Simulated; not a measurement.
Problem. Ac4+, 85 electrons, occupied as [Hg] 6p5. All-electron calculation, Dirac Kohn-Sham, LDA (Slater exchange, Perdew-Wang correlation), spin-unpolarised, spherical densities, point nucleus; open shells fill j = l - 1/2 first. Program: a radial shooting solver on a logarithmic mesh with Libxc functionals. Some entries of the table are withheld. Estimate them.

| orbital | occ. | eigenvalue (hartree) | r(max) (bohr) | <r> (bohr) |
|---|---|---|---|---|
| 1s1/2 | 2 | -3926.533 | 0.008608 | 0.01432 |
| 2s1/2 | 2 | -725.1886 | 0.05103 | 0.05944 |
| 2p1/2 | 2 | -698.6165 | 0.03672 | 0.04834 |
| 2p3/2 | 4 | -579.2522 | 0.04528 | 0.05816 |
| 3s1/2 | 2 | -181.7518 | 0.1439 | 0.1547 |
| 3p1/2 | 2 | -169.6893 | 0.1334 | 0.1456 |
| 3p3/2 | 4 | -142.4368 | 0.1505 | 0.1633 |
| 3d3/2 | 4 | -123.0851 | 0.1160 | 0.1411 |
| 3d5/2 | 6 | -117.4614 | 0.1206 | 0.1464 |
| 4s1/2 | 2 | -46.08641 | 0.3209 | 0.3377 |
| 4p1/2 | 2 | (1) | 0.3172 | 0.3366 |
| 4p3/2 | 4 | (2) | 0.3510 | 0.3727 |
| 4d3/2 | 4 | -25.09815 | 0.3394 | 0.3711 |
| 4d5/2 | 6 | -23.80242 | 0.3492 | 0.3821 |
| 4f5/2 | 6 | -12.48538 | 0.2995 | 0.3761 |
| 4f7/2 | 8 | -12.15894 | 0.3039 | 0.3817 |
| 5s1/2 | 2 | -10.90020 | 0.6743 | 0.7140 |
| 5p1/2 | 2 | -8.87434 | 0.6968 | 0.7469 |
| 5p3/2 | 4 | -7.29267 | 0.7696 | 0.8275 |
| 5d3/2 | 4 | -4.34253 | 0.8435 | (3) |
| 5d5/2 | 6 | -4.11320 | 0.8683 | (4) |
| 6s1/2 | 2 | -2.72213 | (5) | 1.569 |
| 6p1/2 | 2 | -2.13661 | 1.586 | 1.738 |
| 6p3/2 | 3 | -1.85685 | 1.764 | 1.927 |

Solution. 
(1) 4p1/2 eigenvalue (hartree): -40.71621
(2) 4p3/2 eigenvalue (hartree): -33.72479
(3) 5d3/2 <r> (bohr): 0.9426
(4) 5d5/2 <r> (bohr): 0.9719
(5) 6s1/2 r(max) (bohr): 1.451

Timing: the calculation behind this took 0.28 s on one thread (processor not recorded).
